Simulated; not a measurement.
Np, 93 electrons, occupied as [Rn] 5f4 6d1 7s2.

Method: scalar-relativistic Kohn-Sham, r2SCAN, spin-polarised, spherical densities, finite nucleus; open shells are filled with parallel spins first (spin-orbit coupling, left out, can overturn this in heavy ions); meta-GGA in the generalised Kohn-Sham scheme; Fermi nuclear charge, rms radius 5.7436 fm; computed with a radial shooting solver on a logarithmic mesh with Libxc functionals.

Energy parts (hartree):
total: -28751.7938
kinetic: 33923.0188
electron-nucleus: -72875.4647
Hartree: 10682.0874
exchange-correlation: -481.4352

Orbitals (lengths in bohr, moments of r in powers of bohr; <r^-3> diverges for s and p1/2):
orbital  occ.  eigenvalue (hartree)  <r^-3>      <r^2>
1s up       1             -4378.979       -  0.0002541
1s down     1             -4378.979       -  0.0002541
2s up       1             -823.5846       -   0.003788
2s down     1             -823.5842       -   0.003788
2p up       3             -681.9812   49760   0.003406
2p down     3             -681.9808   49760   0.003406
3s up       1             -209.2863       -    0.02423
3s down     1             -209.2665       -    0.02423
3p up       3             -169.9393   12150    0.02610
3p down     3             -169.9186   12150    0.02609
3d up       5             -136.1877    1333    0.02178
3d down     5             -136.1718    1333    0.02178
4s up       1             -54.03185       -     0.1116
4s down     1             -54.02182       -     0.1116
4p up       3             -41.13585    3212     0.1304
4p down     3             -41.12913    3210     0.1305
4d up       5             -28.25697   322.3     0.1424
4d down     5             -28.24875   322.1     0.1424
4f up       7             -14.70449   72.17     0.1412
4f down     7             -14.68743   72.15     0.1411
5s up       1             -12.15450       -     0.4802
5s down     1             -12.09448       -     0.4777
5p up       3              -8.16973   756.0     0.6099
5p down     3              -8.08491   764.1     0.6062
5d up       5              -3.96200   62.48     0.8463
5d down     5              -3.85347   63.31     0.8416
5f up       4              -0.19248   6.271      2.424
5f down     0              -0.07710   6.096      2.729
6s up       1              -1.91561       -      2.318
6s down     1              -1.81329       -      2.360
6p up       3              -0.94332   123.8      3.549
6p down     3              -0.86040   119.2      3.635
6d up       1              -0.09985   4.168      11.54
6d down     0              -0.04811   3.289      15.08
7s up       1              -0.17178       -      17.37
7s down     1              -0.14322       -      20.58

The highest occupied level is 6d up at -2.717 eV. The spin density at the nucleus is 21.68 e/bohr^3 (1s 0.27, 2s -1.08, 3s -13.92, 4s 18.66, 5s -63.35, 6s 43.59, 7s 37.52). The electron density at the nucleus is 7.464e+06 e/bohr^3 (large components only). The density falls to 0.001 e/bohr^3 at r = 5.35 bohr. Summed over all electrons, <r^2> = 103.3 bohr^2, which gives a Langevin (diamagnetic) susceptibility term of -81.8 x 10^-6 cm^3/mol. For comparison, the ionisation energy in NIST's Atomic Spectra Database is 6.266 eV (measured). In exact Kohn-Sham theory the highest level is minus the ionisation energy, but local and semilocal functionals leave it too shallow, through self-interaction and a potential that decays too fast; potentials with the right tail come closer.

Cost: the run behind this took 0.28 s of wall time on one thread (processor not recorded).
